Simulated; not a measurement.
Li₈Br₈ (started as a model of: 2x2x4 LiBr rock-salt block) was relaxed with PBE-D4 (def2-SVP) in these states: charge +1 doublet, neutral singlet. The geometries follow in no particular order.

A:

```csv
atom,x (Å),y (Å),z (Å)
Li1,-2.5153,0.8793,2.8333
Br2,-1.8081,1.5107,0.5433
Li3,-0.3774,1.2985,-1.5566
Br4,0.5374,1.7426,-3.8838
Br5,-3.0198,-1.5288,2.6370
Li6,-1.6408,-1.1251,0.5429
Br7,-0.8355,-1.2834,-1.8713
Li8,0.6613,-0.7196,-3.7647
Br9,-0.4286,1.0297,4.1429
Li10,0.4654,0.9547,1.7672
Br11,1.9232,1.4409,-0.2673
Li12,2.5964,1.1913,-2.6395
Li13,-0.7421,-1.3507,3.5711
Br14,0.7199,-1.6685,1.5951
Li15,1.5525,-1.1285,-0.7537
Br16,2.9115,-1.2432,-2.8959
```

B:

```xyz
16

Li    2.3203    1.2688   -3.0999
Br    1.2033    1.8668   -0.8717
Li   -0.1296    1.6599    1.3154
Br   -1.2881    2.0567    3.5166
Br    3.5477   -0.7518   -2.2593
Li    2.0295   -0.5630   -0.2581
Br    0.9833   -0.6043    2.0885
Li   -0.7038   -0.3353    3.9994
Br    0.4150    0.1615   -4.2494
Li   -0.6654    0.3594   -1.9826
Br   -2.2502    0.7932   -0.0069
Li   -3.1795    0.9140    2.3788
Li    1.5629   -1.8473   -3.2784
Br    0.0639   -2.0557   -1.2097
Li   -1.2347   -1.4568    0.9252
Br   -2.6746   -1.4662    2.9920
```

Question: Judge from the bond lengths which geometry belongs to which state (an estimate).

Answer: A is the neutral singlet (Li1–Li13 2.943 Å, Li8–Li12 2.943 Å, Br7–Li8 2.478 Å); B is the charge +1 doublet (Li1–Li13 3.212 Å, Li8–Li12 3.212 Å, Br7–Li8 2.563 Å).

At PBE-D4/def2-SVP the gap within one spin of the relaxed charge 1 doublet nearly closes, so an electron or hole may be smeared out by delocalisation error.

Timing: of two timed runs behind this (PBE-D4/def2-SVP relaxation; inputs of 16 atoms), the shorter needed 42 s of wall time and the longer 2.2 min, on 4 threads of Arm Neoverse V1. Launch command: `dft run in.yaml --threads 4 --pin off --events-out ev --progress --plain --max-ram 6963MiB`. The hosts were shared, and the program was a development build.
